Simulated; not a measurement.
A set of 12 reactions (ligand exchange), with CCSD(T)/CBS values in kJ/mol:

| reaction | ΔE |
| --- | --- |
| `C[SiH2][SiH](Cl)Cl` + `CC=N` → `C/C=N\[SiH2]C` + `Cl[SiH2]Cl` | -32.1 |
| `C[Si](C)(F)Cl` + H₂S → `C[Si](C)(F)S` + HCl | 50.1 |
| `COB(C)[SiH3]` + `[OH][Zn][O][SiH3]` → `[SiH3][O][Zn][O][SiH3]` + `CBOC` | -132.3 |
| `BN(C=C)[SiH2]C` + `[OH][GeH3]` → `C[SiH2][O][GeH3]` + `BNC=C` | -71.9 |
| `F[SiH2]CBr` + `N=CF` → `F/C=N/[SiH2]F` + `CBr` | -68.2 |
| `C#[C][In]([CH3])[C]#C` + HI → `C#[C][In]([CH3])[I]` + `C#C` | -128.9 |
| `O[SiH](S)P[SiH3]` + `CNCF` → `CN([SiH3])CF` + `O[SiH](P)S` | -7.8 |
| `C[N]([SiH3])[InH2]` + `C=C(S)Cl` → `C=C(Cl)S[SiH3]` + `C[NH][InH2]` | 4.1 |
| `C[CH](C)[Zn][Cl]` + H₂S → `[SH][Zn][Cl]` + `CCC` | -123.4 |
| `FC(S)NP` + `OCS` → `OCSP` + `NC(F)S` | -32.1 |
| `O[SiH](S)P[SiH3]` + H–F → `O[SiH](F)S` + `[SiH3]P` | -115.2 |
| `O[SiH](S)P[SiH3]` + `C=N` → `C=NP[SiH3]` + `O[SiH2]S` | 67.0 |

Calculated with an electronic-structure code (gas phase, PBE0-D4/def2-TZVP geometries, no zero-point term in ΔE). CBS: MP2 limit from def2 TZ/QZ plus the TZ coupled-cluster correction, frozen cores. This one scheme is used for every species. Double bonds are as drawn, so ΔE can hold a change between cis and trans. DFT in def2-TZVPP. B3LYP here is the variant with VWN-RPA as its local correlation; programs differ in this. def2 core potentials past Kr. For Br, Ge, I, In outer-core shells are correlated without core-valence functions, which leaves a few kJ/mol of doubt a bond. Scalar relativity is left out up to krypton. Each species was taken in one conformer, which may not be the lowest.

Give the mean, mean absolute and largest difference (level minus CCSD(T)/CBS, kJ/mol) for: PBE-D4, r2SCAN-D4, PBE0-D4, B3LYP-D4, ωB97X-V, ωB97M-V, PBE, B3LYP, MP2/def2-TZVPP, HF/def2-QZVPP, MP2/def2-QZVPP, SCS-MP2/def2-QZVPP, HF/CBS(def2), MP2/CBS(def2). (Estimate.)

The calculation gave: 
```
             level   mean  mean absolute  largest
            PBE-D4    5.4           10.4     30.2
         r2SCAN-D4   -1.3            4.6     -9.4
           PBE0-D4    3.0            6.2     17.0
          B3LYP-D4   -1.8            3.6     -9.7
           ωB97X-V   -0.4            3.5     -8.4
           ωB97M-V   -0.6            3.2     -8.0
               PBE    2.5            8.8     26.6
             B3LYP   -6.5            7.8    -25.4
    MP2/def2-TZVPP    0.1            3.8      9.5
     HF/def2-QZVPP  -16.5           21.4    -48.5
    MP2/def2-QZVPP   -1.0            2.9     -8.4
SCS-MP2/def2-QZVPP   -3.3            5.5    -13.4
      HF/CBS(def2)  -16.6           21.5    -48.8
     MP2/CBS(def2)   -1.3            3.5     -7.9
```

The largest T1 diagnostic in the set is 0.016, for `[OH][Zn][O][SiH3]` (customary mark 0.02).

CCSD(T)/CBS is a level of theory with its own doubt, and the functionals carry their triple-zeta basis error, so these figures describe this set and don't rank the functionals.

Wall times of runs on species here (2 to 16 atoms): PBE-D4/def2-TZVPP single point (45 runs), 0.2 to 17 s each on 2 to 4 threads, plus one NVIDIA H100 GPU for one of the runs; B97M-V/def2-TZVPP single point (43 runs), 0.45 to 35 s each on 2 to 4 threads, plus one NVIDIA H100 GPU for one of the runs; CCSD(T)/def2-QZVPP single point (10 runs), 0.75 s to 5.7 min each on 2 to 4 threads, plus one NVIDIA H100 GPU for 2 of the runs; PBE0-D4/def2-TZVP vibrational analysis (43 runs), 1.2 s to 5.8 min each on 2 to 4 threads, plus one NVIDIA H100 GPU for one of the runs. They ran on various AMD EPYC, Arm Neoverse and Intel Xeon processors (where recorded). Some hosts and some GPUs were shared with other jobs. The program was a development build.
